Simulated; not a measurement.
Bk33+, configuration [Kr] 4d10 4f14 5s2 5p2.

All-electron calculation, non-relativistic Kohn-Sham, TPSS, spin-polarised, spherical densities, point nucleus; open shells are filled with parallel spins first (spin-orbit coupling, left out, can overturn this in heavy ions); meta-GGA in the generalised Kohn-Sham scheme; relativity is left out, which matters for an element this heavy. Program: a radial shooting solver on a logarithmic mesh with Libxc functionals.

Energy parts (hartree):
total: -28611.1284
kinetic: 28607.1292
electron-nucleus: -65441.8200
Hartree: 8657.8056
exchange-correlation: -434.2433

Orbitals (lengths in bohr, moments of r in powers of bohr):
orbital  occ.  eigenvalue (hartree)      <r^2>
1s up       1             -4160.087  0.0003242
1s down     1             -4160.061  0.0003242
2s up       1             -759.4943   0.004956
2s down     1             -759.4845   0.004956
2p up       3             -737.2228   0.003634
2p down     3             -737.2026   0.003634
3s up       1             -221.2249    0.02952
3s down     1             -221.2117    0.02952
3p up       3             -210.2513    0.02685
3p down     3             -210.2328    0.02685
3d up       5             -189.8656    0.02020
3d down     5             -189.8466    0.02020
4s up       1             -82.63837     0.1275
4s down     1             -82.60877     0.1274
4p up       3             -77.44424     0.1268
4p down     3             -77.41069     0.1267
4d up       5             -67.78391     0.1229
4d down     5             -67.74728     0.1227
4f up       7             -54.40714     0.1086
4f down     7             -54.37037     0.1083
5s up       1             -41.52138     0.4340
5s down     1             -41.25117     0.4338
5p up       2             -39.20216     0.4494
5p down     0             -38.93656     0.4496

The highest occupied level is 5p up at -1066.7 eV. Summed over all electrons, <r^2> = 5.983 bohr^2, which gives a Langevin (diamagnetic) susceptibility term of -4.74 x 10^-6 cm^3/mol. Virial ratio -V/T = 2.00014. For comparison, the ionisation energy in NIST's Atomic Spectra Database is 1200 eV (theoretical). In exact Kohn-Sham theory the highest level is minus the ionisation energy, but local and semilocal functionals leave it too shallow, through self-interaction and a potential that decays too fast; potentials with the right tail come closer.

Timing: the run behind this took 0.24 s of wall time on one thread (processor not recorded).
